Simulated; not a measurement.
Coupled-cluster diagnostics for AlH2(nPr) (C₃H₉Al).

Geometry of the singlet (B3LYP-D4/def2-SVP):

```xyz
13

Al    0.645   -1.614    1.707
C    -0.016   -0.010    0.781
C    -0.008   -0.016   -0.756
C    -0.501    1.291   -1.379
H     0.520   -1.717    3.290
H     1.322   -2.810    0.905
H     0.586    0.844    1.158
H    -1.036    0.206    1.158
H    -0.630   -0.851   -1.128
H     1.012   -0.231   -1.124
H     0.128    2.142   -1.067
H    -0.488    1.251   -2.481
H    -1.534    1.516   -1.063
```

Correlated methods freeze 8 core orbitals. Another isomer (singlet) lies 1.06 eV lower at PBE0-D4/def2-TZVP; other spin states weren't run for this one.

(1) Estimate the CCSD(T) correlation energy, the shares of MP2 and (T), T1 and the reference's ⟨S²⟩ for: charge 0, singlet, own geometry in def2-TZVP; and the rough time on 2 threads of Intel Xeon Platinum 8375C on a shared host.

Results:

(1) 
```json
{"state": "charge 0, singlet, own geometry", "basis": "def2-TZVP", "correlation (eV)": "-18.316", "MP2 share (%)": "88.0", "(T) share (%)": "3.5", "T1": "0.009", "⟨S²⟩ (pure)": "0.00 (0.00)", "wall time": "37 s"}
```
Customary marks for T1 are 0.02 (closed shells), 0.045 (open shells) and about 0.05 (3d metals). T1 stays under 0.02 throughout.
